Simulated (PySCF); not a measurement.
How the electrostatic solvation energy scales with the dielectric constant

System: 2-chloropropan-2-yl cation, (CH$_{3}$)$_{2}$CCl$^{+}$ (C$_{3}$H$_{6}$Cl, charge +1), singlet, at a GFN2-xTB geometry (a state made from the parent by changing its charge). Level: PBE0/6-31G in PySCF. Sums are taken with unrounded values, so a last digit can differ.

IEF-PCM at a fixed geometry gives E(solvent) - E(gas) = -59.21 kcal/mol in dimethylsulfoxide (ε = 46.826). Other solvents: tetrahydrofuran (ε = 7.4257), toluene (ε = 2.3741).

Question: Estimate the other solvents by scaling with f(ε) = 1 - 1/ε (Born, for a charge).

Answer: f = 0.9786 for dimethylsulfoxide; each estimate is -59.21 × f(ε)/0.9786.
| solvent | f(ε) | estimate (kcal/mol) | IEF-PCM run (kcal/mol) |
|---|---|---|---|
| tetrahydrofuran | 0.8653 | -52.36 | -52.23 |
| toluene | 0.5788 | -35.02 | -34.76 |
A sphere with this energy has the Born radius q²f/(2|ΔE|) = 2.74 Å. Cavity and dispersion terms are in neither column.
